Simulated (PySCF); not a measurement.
C2H3BF2O. Atoms are numbered in the order given.

```xyz
9

C     -1.0851    -1.6122     0.0000
C     -0.0427    -0.7797     0.0000
F      1.2243    -1.2846     0.0000
B     -0.0734     0.7896     0.0000
O      1.0613     1.5119     0.0000
F     -1.2410     1.4248     0.0000
H     -0.9549    -2.6974     0.0000
H     -2.0949    -1.1988     0.0000
H      1.8440     0.9425     0.0000
```
Charge 0, spin multiplicity 1.

Geometry optimised at B3LYP-D3(BJ)/def2-SVP. The structure was generated by enumeration, and PubChem lists no compound with its InChIKey, so it may never have been made. The values are those of a single conformer.

Method: PBE/def2-TZVP in PySCF.

ESP charges are fitted to the potential on shells at 1.4 to 2.0 van der Waals radii. Atomic charges (e):

| atom | IAO | ESP fit | meta-Löwdin |
|---|---|---|---|
| C1 | -0.32 | -0.49 | -0.27 |
| C2 | 0.11 | 0.10 | 0.15 |
| F3 | -0.27 | -0.17 | -0.26 |
| B4 | 0.56 | 0.50 | 0.47 |
| O5 | -0.51 | -0.54 | -0.47 |
| F6 | -0.30 | -0.23 | -0.27 |
| H7 | 0.17 | 0.23 | 0.14 |
| H8 | 0.18 | 0.20 | 0.15 |
| H9 | 0.38 | 0.39 | 0.36 |

Computed Mayer and Wiberg (Löwdin basis) orders of the bonds:
```json
[
 {"bond": "C1–C2", "Mayer": "1.83", "Wiberg": "2.05"},
 {"bond": "C2–F3", "Mayer": "1.01", "Wiberg": "1.64"},
 {"bond": "C2–B4", "Mayer": "1.02", "Wiberg": "1.11"},
 {"bond": "B4–O5", "Mayer": "1.42", "Wiberg": "2.06"},
 {"bond": "B4–F6", "Mayer": "1.21", "Wiberg": "2.07"},
 {"bond": "C1–H7", "Mayer": "0.93", "Wiberg": "0.88"},
 {"bond": "C1–H8", "Mayer": "0.93", "Wiberg": "0.86"},
 {"bond": "O5–H9", "Mayer": "0.86", "Wiberg": "0.92"}
]
```
